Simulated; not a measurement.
Results of a calculation; reference values are marked as such.
Correlation energies from several functionals, in hartree. Species: Cr [Ar] 3d5 4s1; P [Ne] 3s2 3p3; Hg [Hg]; Tm57+ [Ne] 3s2. Level of theory: non-relativistic Kohn-Sham, r2SCAN, spin-polarised, spherical densities, point nucleus; meta-GGA in the generalised Kohn-Sham scheme (a radial shooting solver on a logarithmic mesh with Libxc functionals). Every spin shell is full or empty, so the densities are truly spherical. Functionals are evaluated on that one density, not self-consistently.

| functional | Cr | P | Hg | Tm57+ |
|---|---|---|---|---|
| PW92 | -1.9384 | -1.1132 | -8.3229 | -1.6112 |
| VWN5 | -1.9482 | -1.1190 | -8.3567 | -1.6158 |
| PZ | -1.9282 | -1.1084 | -8.3297 | -1.6178 |
| Chachiyo | -1.9015 | -1.0907 | -8.2312 | -1.6032 |
| PBE | -0.98538 | -0.52617 | -4.9051 | -0.51010 |
| PBEsol | -1.1373 | -0.61698 | -5.4895 | -0.61864 |
| LYP | -1.0087 | -0.56708 | -4.3445 | -0.61561 |
| PW91 | -1.0755 | -0.57740 | -5.2599 | -0.64607 |
| AM05 | -1.7768 | -1.0077 | -7.8417 | -1.4566 |
| OP (B88) | -0.96855 | -0.54372 | -4.2559 | -0.61014 |
| TPSS | -0.98554 | -0.53143 | -4.9037 | -0.51541 |
| revTPSS | -1.0043 | -0.54629 | -4.9465 | -0.52162 |
| SCAN | -0.99218 | -0.52287 | -4.9423 | -0.53418 |
| r2SCAN | -1.0006 | -0.52758 | -4.9575 | -0.53982 |

Cost: 4 timed runs behind this took 0.17 to 0.48 s of wall time each, on one thread (processor not recorded).
